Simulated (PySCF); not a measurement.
Geometry (Å), atoms numbered from 1 in this order:
```xyz
22

C     3.0465   -0.5357    0.2264
C     1.6042   -0.1759    0.5410
C     0.7627    0.0502   -0.7061
C    -0.6880    0.3805   -0.4004
O    -0.7204    1.5517    0.3274
C    -2.0068    2.0314    0.6023
O    -1.3200   -0.6275    0.3494
C    -1.7867   -1.7122   -0.3891
H     3.5439    0.2616   -0.3497
H     3.6326   -0.6945    1.1444
H     3.1113   -1.4598   -0.3714
H     1.5622    0.7342    1.1598
H     1.1339   -0.9706    1.1428
H     0.7889   -0.8439   -1.3527
H     1.1751    0.8777   -1.3072
H    -1.2590    0.5074   -1.3535
H    -1.8946    2.9837    1.1377
H    -2.5767    2.2148   -0.3302
H    -2.5803    1.3280    1.2273
H    -0.9696   -2.3154   -0.8292
H    -2.3584   -2.3588    0.2911
H    -2.4547   -1.3937   -1.2142
```

Geometry: PBE0-D3(BJ)/def2-SVP; GIAO absolute shieldings from PySCF, gas phase, non-relativistic, averaged over equivalent atoms.

At WP04/pcSseg-1 (206 basis functions, 56 s wall time on 1 thread of an Arm Neoverse N1, shared host):
```csv
atoms,σ (ppm)
C4,64.0
C6/C8,116.0
C3,136.5
C2,153.5
C1,154.9
O5/O7,260.6
H16,27.67
H17/H18/H19/H20/H21/H22,28.45
H12/H13,30.15
H14/H15,30.30
H9/H10/H11,30.71
```

Problem. Estimate the result of repeating the calculation with PBE0/pcSseg-1.

Solution. 
```
                  atoms  σ at PBE0/pcSseg-1  change
                     C4                77.8   +13.8
                  C6/C8               129.7   +13.7
                     C3               149.2   +12.7
                     C2               168.9   +15.4
                     C1               168.4   +13.5
                  O5/O7               278.3   +17.7
                    H16               27.40   -0.27
H17/H18/H19/H20/H21/H22               28.03   -0.42
                H12/H13               29.89   -0.26
                H14/H15               29.98   -0.32
             H9/H10/H11               30.39   -0.32
```

The largest change is at O5/O7 (ether oxygen). Cost: 206 basis functions, 60 s wall time on 1 thread of an Arm Neoverse N1, shared host. The order of the carbon signals changes between the two levels.
